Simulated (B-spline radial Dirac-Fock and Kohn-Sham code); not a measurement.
## The free protactinium atom: differential elastic cross section for positrons at 12.9 keV

Model: relativistic (Dirac) partial waves in the static field of the Dirac-Fock atom, without polarisation or absorption potentials. Program: a radial B-spline solver.

| θ (°) | dσ/dΩ (a₀²/sr) |
| --- | --- |
| 0 | 926 |
| 0.5 | 792 |
| 1 | 531 |
| 2 | 198 |
| 4 | 41.6 |
| 8 | 5.60 |
| 12 | 1.64 |
| 16 | 0.693 |
| 24 | 0.196 |
| 32 | 0.0815 |
| 45 | 0.0286 |
| 60 | 0.0117 |
| 75 | 0.00587 |
| 90 | 0.00344 |
| 105 | 0.00228 |
| 120 | 0.00166 |
| 135 | 0.00131 |
| 150 | 0.00112 |
| 165 | 0.00101 |
| 180 | 0.000984 |

The total elastic cross section is 3.86 a₀², the first transport cross section 0.0716 a₀² and the second, weighted with (3/2) sin²θ, 0.154 a₀². The mean deflection is ⟨1 − cos θ⟩ = 0.0186, and 0.30 % of the collisions scatter beyond 90°.

Phase shifts modulo π (rad) for κ = −1 to −5: 1.284, -0.763, -0.010, 0.530, 0.934.

Values without a named source are computed, but for edge energies of neutral atoms, which are taken from tables.
